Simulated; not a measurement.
Results of a calculation; reference values are marked as such.
All-electron atom: Ra2+ in [Rn] (the NIST ground configuration).

Code: a radial shooting solver on a logarithmic mesh with Libxc functionals. Model: scalar-relativistic Kohn-Sham, RPBE, spin-polarised, spherical densities, point nucleus.

Energy parts (eV):
part                       energy
total                  -679588.14
kinetic                 786360.23
electron-nucleus      -1708833.72
Hartree                 254767.11
exchange-correlation    -11881.75

Orbitals (lengths in bohr, moments of r in powers of bohr; r(max) is where P^2 peaks; r(90%) holds 90 % of the orbital's charge):
[
 {"orbital": "1s", "occ.": "2", "eigenvalue (eV)": "-104259.8", "r(90%)": "0.0268", "<r^4>": "2.465e-07", "r(max)": "0.008770", "<r^2>": "0.0002957"},
 {"orbital": "2s", "occ.": "2", "eigenvalue (eV)": "-19170.65", "r(90%)": "0.0954", "<r^4>": "0.00003451", "r(max)": "0.05161", "<r^2>": "0.004446"},
 {"orbital": "2p", "occ.": "6", "eigenvalue (eV)": "-16145.20", "r(90%)": "0.0922", "<r^4>": "0.00003024", "r(max)": "0.04364", "<r^2>": "0.003896"},
 {"orbital": "3s", "occ.": "2", "eigenvalue (eV)": "-4764.745", "r(90%)": "0.232", "<r^4>": "0.001224", "r(max)": "0.1458", "<r^2>": "0.02850"},
 {"orbital": "3p", "occ.": "6", "eigenvalue (eV)": "-3915.250", "r(90%)": "0.241", "<r^4>": "0.001420", "r(max)": "0.1476", "<r^2>": "0.03012"},
 {"orbital": "3d", "occ.": "10", "eigenvalue (eV)": "-3130.082", "r(90%)": "0.226", "<r^4>": "0.001092", "r(max)": "0.1204", "<r^2>": "0.02502"},
 {"orbital": "4s", "occ.": "2", "eigenvalue (eV)": "-1178.464", "r(90%)": "0.492", "<r^4>": "0.02545", "r(max)": "0.3258", "<r^2>": "0.1333"},
 {"orbital": "4p", "occ.": "6", "eigenvalue (eV)": "-900.6647", "r(90%)": "0.533", "<r^4>": "0.03484", "r(max)": "0.3463", "<r^2>": "0.1543"},
 {"orbital": "4d", "occ.": "10", "eigenvalue (eV)": "-604.7301", "r(90%)": "0.569", "<r^4>": "0.04479", "r(max)": "0.3502", "<r^2>": "0.1700"},
 {"orbital": "4f", "occ.": "14", "eigenvalue (eV)": "-284.8881", "r(90%)": "0.605", "<r^4>": "0.05758", "r(max)": "0.3081", "<r^2>": "0.1772"},
 {"orbital": "5s", "occ.": "2", "eigenvalue (eV)": "-254.8292", "r(90%)": "1.03", "<r^4>": "0.5044", "r(max)": "0.6886", "<r^2>": "0.5980"},
 {"orbital": "5p", "occ.": "6", "eigenvalue (eV)": "-172.0011", "r(90%)": "1.18", "<r^4>": "0.8437", "r(max)": "0.7654", "<r^2>": "0.7650"},
 {"orbital": "5d", "occ.": "10", "eigenvalue (eV)": "-81.5573", "r(90%)": "1.46", "<r^4>": "1.971", "r(max)": "0.8809", "<r^2>": "1.128"},
 {"orbital": "6s", "occ.": "2", "eigenvalue (eV)": "-47.1841", "r(90%)": "2.38", "<r^4>": "13.97", "r(max)": "1.518", "<r^2>": "3.112"},
 {"orbital": "6p", "occ.": "6", "eigenvalue (eV)": "-28.6170", "r(90%)": "2.97", "<r^4>": "33.84", "r(max)": "1.829", "<r^2>": "4.766"}
]

The highest occupied level is 6p at -28.617 eV. Summed over all electrons, <r^2> = 57.78 bohr^2, which gives a Langevin (diamagnetic) susceptibility term of -45.8 x 10^-6 cm^3/mol.

Time and hardware: the calculation behind this took 0.36 s (wall time) on one thread (processor not recorded).
